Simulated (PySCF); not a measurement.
C4H6, triplet, geometry from GFN2-xTB (a higher spin typed on purpose: for a closed-shell molecule this is an excited state); B3LYP/6-31G, IEF-PCM(water) (PySCF).

A correct input:

The PySCF input:
```python
from pyscf import gto, scf, dft, solvent

mol = gto.Mole()
mol.atom = '''
    C     1.752156    0.251476   -0.687494
    C     0.650724   -0.063023    0.174551
    C    -0.687601    0.059309   -0.164420
    C    -1.725363   -0.245536    0.671225
    H     2.197628    1.231536   -0.690199
    H     2.198931   -0.497077   -1.319184
    H     0.876362   -0.427372    1.176344
    H    -0.915441    0.421177   -1.159399
    H    -2.747596   -0.133189    0.360350
    H    -1.549378   -0.608430    1.668917
'''
mol.basis = '6-31g'
mol.charge = 0
mol.spin = 2
mol.verbose = 3
mol.build()

mf = dft.UKS(mol)
mf.xc = 'b3lyp'
mf = mf.PCM()
mf.with_solvent.method = 'IEF-PCM'
mf.with_solvent.eps = 78.3553
mf.kernel()
```

It converges to -155.87404 Eh.

Edit:
```diff
 mf.with_solvent.method = 'IEF-PCM'
-mf.with_solvent.eps = 78.3553
+mf.with_solvent.eps = 1.78
 mf.kernel()
```

What does the program do after this edit?

The optical dielectric constant of water was typed for the static one. The run ends without an error, but with the wrong result: -155.87242 Eh against -155.87404 Eh for the correct input (1.02 kcal/mol).

Edit:
```diff
 mf = mf.PCM()
-mf.with_solvent.method = 'IEF-PCM'
+mf.with_solvent.method = 'IEFPCM-SMD'
 mf.with_solvent.eps = 78.3553
```

What happens when this is run?

The model's name is misspelt. The run stops with an error: `RuntimeError: Unknown implicit solvent model: IEFPCM-SMD`.
